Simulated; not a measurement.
Dispersion coefficients C6 (hartree bohr^6) between ground-configuration atoms and ions, from the Casimir-Polder integral (3/pi) of alpha_A(iw) alpha_B(iw). All-electron calculation, scalar-relativistic Kohn-Sham, LB94 model potential, spin-polarised, spherical densities, finite nucleus; open shells are filled with parallel spins first (spin-orbit coupling, left out, can overturn this in heavy ions); Fermi nuclear charge, rms radius of each element as measured or else 0.836 A^(1/3) + 0.57 fm. Program: a radial shooting solver on a logarithmic mesh with Libxc functionals. Response by self-consistent Sternheimer equations with the Hartree and adiabatic LDA kernel, the relativistic mass of each level held fixed and spin-orbit coupling left out. For heavy and open-shell atoms this level of theory can miss by tens of per cent.

C6       Pa    Pa+   Pa2+   Pa3+   Pa4+   Pa5+   Pa6+
Pa     1949
Pa+    1316  902.2
Pa2+  480.0  344.4  153.7
Pa3+  315.5  230.4  109.3  79.61
Pa4+  244.4  180.9  89.28  65.88  54.94
Pa5+  200.1  149.1  75.24  55.99  46.90  40.17
Pa6+  167.8  125.4  63.96  47.83  40.16  34.46  29.62

Static polarisabilities (bohr^3): Pa ([Rn] 5f2 6d1 7s2) 121.9, Pa+ ([Rn] 5f2 7s2) 71.34, Pa2+ ([Rn] 5f2 6d1) 19.75, Pa3+ ([Rn] 5f2) 11.73, Pa4+ ([Rn] 5f1) 7.887, Pa5+ ([Rn]) 6.160, Pa6+ ([Hg] 6p5) 5.091. The combination rule 2 Ca Cb / ((alpha_b/alpha_a) Ca + (alpha_a/alpha_b) Cb) gives 40.00 for Pa4+-Pa6+, against 40.16 from the integral.

Timing: 7 timed runs behind this took 1.7 to 2.8 s of wall time each (median 1.9 s), on one thread (processor not recorded).
